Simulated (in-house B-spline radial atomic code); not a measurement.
Settings and results of a run for Fm IV (Fm3+). Computed with a B-spline radial code for spherical atoms: scalar-relativistic (X2C) TPSS, spin-polarised, spherical fractional occupations, Fermi nucleus of rms radius 5.88517 fm.

Command:
```bash
python run_scf.py task.json out
```
Settings (nuclear radius in fm, mass in u):
```
Z                100
configuration    [Rn] 5f11
hamiltonian      x2c
method           tpss,tpss
spin_polarised   True
nucleus          fermi
rms_radius       5.88517
atomic_mass      257.09511
speed_of_light   137.035999084
```

Output (hartree, bohr):
```
 radial grid: 77 intervals, B-splines of order 8, outer radius 51.8919 bohr

 iter        energy (Eh)    residual
    1      -34740.204804    1.44e-01
    2      -34740.210534    2.58e-03
    3      -34740.210602    7.43e-04
    4      -34740.210609    3.88e-04
    5      -34740.210608    1.98e-04
    6      -34740.210609    9.37e-05
    7      -34740.210609    1.63e-05
    8      -34740.210609    2.95e-06
    9      -34740.210609    1.21e-06
   10      -34740.210609    2.01e-07

 total energy                    -34740.21061
 kinetic                           44780.9749
 electron-nucleus                 -91706.8305
 Hartree                           12754.0216
 exchange-correlation               -568.3765

 orbital      occ     eigenvalue          <r>       <r^2>       <1/r>       r_max
 1s up      1.000     -5215.8309    0.0110048 0.000178341     170.978    0.005798
 1s down    1.000     -5215.8309    0.0110048 0.000178341     170.978    0.005798
 2s up      1.000     -1008.0519    0.0491819  0.00294504      41.536     0.04199
 2s down    1.000     -1008.0518    0.0491818  0.00294504      41.536     0.04199
 2p up      3.000      -819.4736     0.047108  0.00274389     27.8172     0.03604
 2p down    3.000      -819.4734     0.047108  0.00274388     27.8173     0.03604
 3s up      1.000      -262.0582     0.129317   0.0193175     14.3909      0.1205
 3s down    1.000      -262.0436     0.129313   0.0193164     14.3916      0.1205
 3p up      3.000      -210.4455     0.134868   0.0212422       10.83      0.1245
 3p down    3.000      -210.4291     0.134863   0.0212409     10.8305      0.1245
 3d up      5.000      -167.4776     0.124553   0.0181325     9.61477      0.1027
 3d down    5.000      -167.4642     0.124547   0.0181309     9.61521      0.1027
 4s up      1.000       -70.7467     0.279181   0.0881648     6.01084      0.2676
 4s down    1.000       -70.7374     0.279204   0.0881769     6.00977      0.2676
 4p up      3.000       -53.8264     0.302715    0.104229      4.7952      0.2882
 4p down    3.000       -53.8195     0.302726    0.104232     4.79465      0.2883
 4d up      5.000       -37.6463     0.314899    0.114083     4.22639      0.2923
 4d down    5.000       -37.6380      0.31489    0.114068     4.22615      0.2923
 5s up      1.000       -17.0894     0.568615    0.361613     2.66727      0.5451
 5s down    1.000       -17.0457      0.56803    0.360889     2.67145      0.5448
 5p up      3.000       -11.6512     0.640874    0.461104     2.17057      0.6066
 5p down    3.000       -11.5928     0.640064    0.460006     2.17449      0.6061
 4f up      7.000       -21.8807     0.305031    0.108054     3.86591      0.2499
 4f down    7.000       -21.8650     0.305006    0.108021     3.86584        0.25
 5d up      5.000        -6.1671     0.743544    0.627783     1.79748      0.6792
 5d down    5.000        -6.0949     0.742775    0.626777     1.80066      0.6781
 6s up      1.000        -3.2922      1.24173     1.72172     1.10436       1.139
 6s down    1.000        -3.2300      1.24804     1.73972     1.09713       1.142
 6p up      3.000        -1.9872      1.53465     2.64247    0.846444       1.367
 6p down    3.000        -1.9444      1.54722      2.6867    0.837913       1.374
 5f up      7.000        -1.3009      1.05702     1.34847     1.25369      0.8199
 5f down    4.000        -1.2292      1.06957     1.38834     1.24444      0.8196
```

Cost of the run: 1 s on 1 thread of AMD EPYC 7R43 64-Core Processor, with other jobs on the host.

One-electron X2C: radii and densities carry no picture-change correction, so inner-shell <1/r> comes out high (for 1s by about 2 % at Z = 33, 5 % at 54, 10 % at 75, 30 % at 118) and <r> low.
